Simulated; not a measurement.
Reactions of `[CH3][AlH][TeH]`.

Computed with an electronic-structure code on PBE0-D4/def2-TZVP structures; ΔE is electronic, products minus reactants. CBS: MP2 limit from def2 TZ/QZ plus the TZ coupled-cluster correction, frozen cores. This one scheme is used for every species. DFT in def2-TZVPP. B3LYP here is the variant with VWN-RPA as its local correlation; programs differ in this. Elements past krypton have def2 core potentials. For Ge, I, Te outer-core shells are correlated without core-valence functions, which leaves a few kJ/mol of doubt a bond. Scalar relativity is left out up to krypton. One conformer a species, not always the lowest. Close contacts that the SMILES don't draw, and that count in the energies: Te···Al 2.86 Å in `[CH3][AlH][CH2][TeH]`.

```csv
reaction,MP2/CBS(def2) (kJ/mol),B3LYP-D4 (kJ/mol),ωB97X-V (kJ/mol),PBE0-D4 (kJ/mol),CCSD(T)/CBS(def2) (kJ/mol)
`[CH3][AlH][TeH]` + `C[SiH2]O` → `[CH3][AlH][O][SiH2]C` + H₂Te,-32,-48,-43,-30,-37
`[CH3][AlH][TeH]` + `[CH3][AlH][CH3]` → `[CH3][AlH][CH2][TeH]` + `[CH3][AlH2]`,137,139,141,142,135
`[CH3][AlH][TeH]` + `CC` → `C[CH2][AlH][TeH]` + CH₄,4,5,7,6,5
`[CH3][AlH][TeH]` + `NBO` → `NB(O)[TeH]` + `[CH3][AlH2]`,103,100,99,103,102
`[CH3][AlH][TeH]` + `C#COC[SiH3]` → `C#CO[CH2][AlH][CH3]` + `[SiH3][TeH]`,33,37,29,27,33
`[CH3][AlH][TeH]` + `COC=S` → `COC(=S)[TeH]` + `[CH3][AlH2]`,151,149,160,158,156
`[CH3][AlH][TeH]` + `S[SiH2][GeH3]` → `[CH3][AlH][SiH2]S` + `[GeH3][TeH]`,85,74,74,75,80
`[CH3][AlH][TeH]` + `N[SiH3]` → `[SiH3][NH][AlH][TeH]` + CH₄,-111,-109,-104,-101,-109
`[CH3][AlH][TeH]` + `C=CC` → `C=CC[TeH]` + `[CH3][AlH2]`,166,161,165,171,165
`[CH3][AlH][TeH]` + `ClCI` → `[TeH]CI` + `[CH3][AlH][Cl]`,-86,-80,-79,-71,-83
```

Largest T1 diagnostic: 0.017, for `COC=S`.

Wall-clock times of runs on species here (3 to 14 atoms): PBE0-D4/def2-TZVPP single point (27 runs), 0.25 to 8.5 s each; wB97X-V/def2-TZVPP single point (27 runs), 0.75 to 21 s each; PBE0-D4/def2-TZVP relaxation (27 runs), 0.85 to 85 s each; PBE0-D4/def2-TZVP vibrational analysis (20 runs), 1.5 s to 4.4 min each. They ran on 2 to 4 threads of various AMD EPYC, Arm Neoverse and Intel Xeon processors (where recorded). Some hosts were shared, so the times are rough. The program was a development build.
